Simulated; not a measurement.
Gas-phase electronic energies from the program, PBE0-D4/def2-TZVP geometries. CCSD(T)/CBS adds triple-zeta CCSD(T) − MP2 to the extrapolated MP2 energy (def2 sets, frozen cores). This one scheme is used for every species. DFT in def2-TZVPP. Each species was taken in one conformer, which may not be the lowest.

Consider the formal exchange of groups at a B–O bond: `OB([SiH3])Cl` + `BC` → `CBB([SiH3])Cl` + H₂O.

(1) Is it downhill or uphill in electronic energy at CCSD(T)/CBS, and by how much? (An estimate is asked.)

(2) What do these levels give: PBE0-D4, ωB97X-V, ωB97M-V, PBE, r2SCAN, PBE0, HF/def2-TZVPP, MP2/def2-TZVPP, CCSD/def2-TZVPP, HF/def2-QZVPP, HF/CBS(def2), CCSD/CBS(def2)? (Estimate.)

Largest T1 diagnostic among the species: 0.013.

Results:

(1) The program gave: Uphill: ΔE = +34.4 kcal/mol.

(2) The program gave: PBE0-D4 33.4, ωB97X-V 35.9, ωB97M-V 36.6, PBE 33.6, r2SCAN 35.4, PBE0 34.3, HF/def2-TZVPP 39.9, MP2/def2-TZVPP 36.6, CCSD/def2-TZVPP 35.9, HF/def2-QZVPP 39.8, HF/CBS(def2) 39.8, CCSD/CBS(def2) 34.7 kcal/mol.

From PBE to PBE0 (25 % exact exchange), in def2-TZVPP and without D4, ΔE moves by +0.8 kcal/mol. The D4 term adds −1.5 kcal/mol with B3LYP and −0.9 kcal/mol with PBE0; it sums over pairs of atoms, weighted by their polarisabilities, and B3LYP, whose exchange is more repulsive, gets the larger term. In def2-TZVPP, CCSD(T) changes the Hartree–Fock value by −4.3 kcal/mol (the triples alone add −0.3 kcal/mol) and MP2 changes it by −3.3 kcal/mol.

B3LYP here is the variant with VWN-RPA as its local correlation; programs differ in this.

Wall times of runs on species here (3 to 12 atoms): PBE0-D4/def2-TZVPP single point (4 runs), 0.2 to 3.3 s each on 2 to 4 threads; PBE0-D4/def2-TZVP vibrational analysis (3 runs), 0.8 s to 1.8 min each on 2 threads. They ran on AMD EPYC 9R45 or Arm Neoverse V2 (where recorded). Some hosts were shared, and the program was a development build.
